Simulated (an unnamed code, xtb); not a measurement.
One start relaxed at several levels (xtb for GFN2-xTB, else the unnamed code in def2-TZVP; the unnamed code runs restricted): H7NSi3 (intended: SMILES N1[SiH2][SiH2][SiH2]1), unrefined distance-geometry conformer 1.

```xyz
11

N     -1.0743    -1.0166    -0.0176
Si     0.6775    -1.1689     0.2405
Si     0.9379     0.9187    -0.4681
Si    -1.1145     0.7249     0.3386
H     -1.4331    -1.3104    -0.9412
H      1.3623    -2.1480    -0.5977
H      0.9813    -1.2686     1.6684
H      1.0300     1.0942    -1.9115
H      1.8733     1.7086     0.3217
H     -1.1517     0.9588     1.7789
H     -2.0885     1.5071    -0.4120
```
Charge 0, spin multiplicity 1.

Bonds are judged by distance (1.2 times the sum of covalent radii, 1.32 for bridging hydrogen, 1.5 where pieces are held stiffly; atoms across a flat four-ring of two O, N, S or halogen bridges, and doubly bridged s-block atoms, are not joined).

```
level     first stationary point  lowering from it (kcal/mol)  final structure  point group  N–Si bonds (Å)  Si–Si bonds (Å)  N–H bonds (Å)  lowest mode (cm⁻¹)  rough cost (core-s, shared machine)
--------  ----------------------  ---------------------------  ---------------  -----------  --------------  ---------------  -------------  ------------------  -----------------------------------
GFN2-xTB                 minimum                          0.0       same bonds          C2v           1.750            2.329          1.008                 114                                    -
PBE                      minimum                          0.0       same bonds          C2v           1.756            2.358          1.018                  79                                  300
PBE0                     minimum                          0.0       same bonds          C2v           1.741            2.349          1.009                  86                                  600
```
